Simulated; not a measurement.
Consider the cleavage of the Ge–B bond: `OC[B](Cl)[GeH3]` + NH₃ → `[NH2][GeH3]` + `OCBCl`.

Program: an electronic-structure code. Geometries: PBE0-D4/def2-TZVP. ΔE: electronic, gas phase. CCSD(T)/CBS is the MP2 limit (def2-TZVPP, def2-QZVPP) plus CCSD(T) − MP2 in def2-TZVPP, frozen cores. This one scheme is used for every species. Functionals use def2-TZVPP. For Ge outer-core shells are correlated without core-valence functions, which leaves a few kJ/mol of doubt a bond. Scalar relativity is left out up to krypton. Each species was taken in one conformer, which may not be the lowest.

`OC[B](Cl)[GeH3]`:

Z-matrix (Å, degrees):
```
C
B 1 1.562
O 1 1.415 2 116.6
H 1 1.098 2 107.8 3 119.6
H 1 1.104 2 109.0 3 -127.8
Ge 2 2.071 1 122.6 3 2.4
Cl 2 1.750 1 117.5 3 -177.2
H 3 0.961 1 108.8 2 -53.4
H 6 1.544 2 110.5 1 39.8
H 6 1.536 2 112.4 1 160.8
H 6 1.538 2 109.7 1 -78.1
```

NH₃:

Z-matrix (Å, degrees):
```
N
H 1 1.013
H 1 1.013 2 107.1
H 1 1.013 2 107.1 3 -114.5
```

`[NH2][GeH3]`:

Z-matrix (Å, degrees):
```
Ge
N 1 1.843
H 1 1.536 2 106.9
H 1 1.548 2 114.5 3 -120.5
H 1 1.536 2 106.8 3 119.0
H 2 1.011 1 113.7 3 59.1
H 2 1.011 1 113.6 3 -176.9
```

`OCBCl`:

```xyz
8

O    -0.271    1.435    0.606
C    -0.641    0.166    0.133
B     0.458   -0.801   -0.375
Cl    2.137   -0.312   -0.345
H     0.687    1.512    0.547
H    -1.373    0.269   -0.688
H    -1.200   -0.380    0.913
H     0.203   -1.888   -0.791
```

CCSD(T)/CBS gives -4.9 kJ/mol.

Problem. Another level gave -6.9 kJ/mol. Which?
A. PBE-D4/def2-TZVPP
B. HF/def2-TZVPP
C. r2SCAN/def2-TZVPP
D. B2PLYP/def2-TZVPP

Solution. C. r2SCAN -6.9, PBE-D4 1.0, B2PLYP -13.6, HF/def2-TZVPP -28.6 kJ/mol.

Largest T1 diagnostic among the species: 0.012.

From PBE to PBE0 (25 % exact exchange), in def2-TZVPP and without D4, ΔE moves by −3.2 kJ/mol. In def2-TZVPP, CCSD(T) changes the Hartree–Fock value by +21.2 kJ/mol (the triples alone add +2.2 kJ/mol) and MP2 changes it by +17.9 kJ/mol.

CCSD(T)/CBS has its own doubt, a few kJ/mol and more with outer-core shells, so smaller differences from it don't rank the levels.

Wall-clock times of runs on species here (4 to 11 atoms): PBE-D4/def2-TZVPP single point (4 runs), 1.1 to 3.4 s each on 2 to 4 threads; PBE0-D4/def2-TZVPP single point (4 runs), 0.46 to 4.7 s each on 2 to 4 threads; CCSD(T)/def2-QZVPP single point, 10 s on 2 threads; PBE0-D4/def2-TZVP relaxation (4 runs), 2.4 to 85 s each on 2 to 4 threads; PBE0-D4/def2-TZVP vibrational analysis (3 runs), 7.5 to 99 s each on 2 threads; CCSD(T)/def2-TZVPP single point (4 runs), 1.6 s to 6.3 min each on 2 to 4 threads. They ran on AMD EPYC 7R13 or Arm Neoverse V1 (where recorded). Some hosts were shared with other jobs. The program was a development build.
